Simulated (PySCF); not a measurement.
Work out the structure from these simulated measurements.

Elements present: C, H and Si. Monoisotopic mass: 70.0239 u.

- NMR, other nuclei: isotropic shieldings of nuclei other than C and H, by class: 427 (1 Si) ppm [GIAO B3LYP/pcSseg-2]
- Rotational structure: rotational constants A, B, C: 55.279, 2.054, 2.054 GHz [PBE0-D3(BJ)/def2-SVP]
- 1H NMR: chemical shifts (computed TMS as zero) by class: 4.14 (3 H), 1.98 (3 H) ppm [GIAO B3LYP/pcSseg-2]
- 13C NMR: chemical shifts (computed TMS as zero) by class: 116.1 (1 C), 77.5 (1 C), 5.4 (1 C) ppm [GIAO B3LYP/pcSseg-2]
- Dipole: 1.58 D [B3LYP/def2-SVPD]
- UV, first state: lowest singlet excitation: 5.87 eV (211 nm, f = 0.000) [TDDFT B3LYP/def2-SVPD]
- Valence photoelectron: vertical ionisation energy: 9.82 eV [ΔSCF B3LYP/def2-SVPD]
- Polarisability: 66.5 au [B3LYP/def2-SVPD]
- Triplet: lowest triplet excitation (Tamm–Dancoff): 4.88 eV [TDA B3LYP/def2-SVPD]

Electronic properties: PySCF, gas phase, density fitting. Levels stand in brackets. Geometry: PBE0-D3(BJ)/def2-SVP; no solvent, vibrations or thermal averaging. NMR values are class means; diastereotopic atoms form classes of their own.

Problem. Which formula fits the mass and the elements?

Solution. C3H6Si (calculated 70.0239). No other formula that holds each of these elements comes within 0.0003 u with a fitting electron parity and a possible valence count.

Problem. Propose a structure and show how it fits.

Solution. Numbering: `[CH3:1][C:2]#[C:3][SiH3:4]`. Its formula, C3H6Si, gives 2 degrees of unsaturation: 0 rings and 2 π bonds in the structure found. 3 carbons fall into 3 classes; from least to most shielded: alkyne carbon [C2] (116.1 ppm), alkyne carbon [C3] (77.5 ppm), propargylic carbon [C1] (5.4 ppm). Hydrogen classes from least to most shielded: 3 H on an SiH3 silicon, Si4 (4.14 ppm), 3 H on a propargylic carbon, C1 (1.98 ppm). The other shieldings belong to: 427 ppm, SiH3 silicon [Si4]. The optimised geometry has point group C3 and is a prolate symmetric top. Structure: `C(#C[SiH3])C`. Computed isomers that give other values at the same levels: `C#CC[SiH3]` (rotational constant A: 17.886 GHz; this holds for the one conformer computed). The assignments are read from this structure; whether some other isomer fits the data as well wasn't checked.

Wall time of the runs with 10 atoms in the input: PBE0-D3(BJ)/def2-SVP geometry optimisation (2 runs), 10 s each; TDDFT B3LYP/def2-SVPD, 15 s; B3LYP/pcSseg-2 NMR shielding, 17 s. They ran on one thread (processor not recorded). Each time covers all that its run computed.
